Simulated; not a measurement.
Input (CCSD(T)/def2-SVPD):

Input:
```yaml
crystal:
  periodic: [false, false, false]
  atoms:
    - {symbol: Na, position_ang: [-0.00000000, -0.00000000, -2.00393820]}
    - {symbol: Na, position_ang: [0.00000000, 0.00000000, 2.00393820]}
basis:
  gaussian:
    orbitals: def2-SVPD
total_charge: 1
magnetization: {spin_polarized: true, initial_magnetization: 1}
correlation: {method: ccsd_t, electrons: outside_noble_gas}
output: {forces: true}
```

Output:

```
Functional definition: HF
integrals: 0.01 GiB planned
318 factors; integrals over basis functions are off by at most 9.6e-4 eV
mean field: 0.07 GiB planned
mean field evaluation 1: about -8801.0749 eV, gradient 1.6e0 eV
mean field evaluation 2: about -8801.0814 eV, gradient 1.6e0 eV
mean field evaluation 4: about -8801.2684 eV, gradient 1.1e-1 eV
mean field evaluation 8: about -8801.2685 eV, gradient 1.8e-6 eV
mean field evaluation 16: about -8801.2685 eV, gradient 2.7e-6 eV
mean field evaluation 32: about -8798.4799 eV, gradient 3.5e-2 eV
mean field -8801.26848282 eV, -323.4406510294 hartree, gradient 2.7e-6 eV, S^2 0.750020; 2 other end points of the search recorded, 0 dependent functions left out
determinant -8801.26848282 eV, -323.4406510294 hartree, with singles and doubles -8801.26848282 eV, -323.4406510294 hartree
determinant -8799.25601890 eV, -323.3666943446 hartree, with singles and doubles -8799.25601891 eV, -323.3666943450 hartree
determinant -8798.47997303 eV, -323.3381751848 hartree, with singles and doubles -8798.47997303 eV, -323.3381751850 hartree
10 core orbitals not correlated
reference -8801.26848282 eV, -323.4406510294 hartree; 1, 0 occupied and 25, 26 virtual orbitals, 318 factors
densities: 0.06 GiB planned
second order 0.00000000 eV of doubles, -0.00000000 eV of singles
coupled cluster: 0.05 GiB planned
cycle   1  -0.00000000 eV  change  -7.1e-14 eV  update   3.9e-8
perturbative correction 0.00000000 eV, 0.0000000000 hartree
the calculation of the forces begins
Total energy: -8801.26848282 eV, -323.4406510294 hartree
Atom 0 at    -0.000000    -0.000000    -2.003938 Å, force    -0.000000    -0.000000     0.106214 eV/Å
Atom 1 at     0.000000     0.000000     2.003938 Å, force    -0.000000     0.000000    -0.106214 eV/Å
Dipole moment:    -0.000000    -0.000000    -0.000000 e Å
```
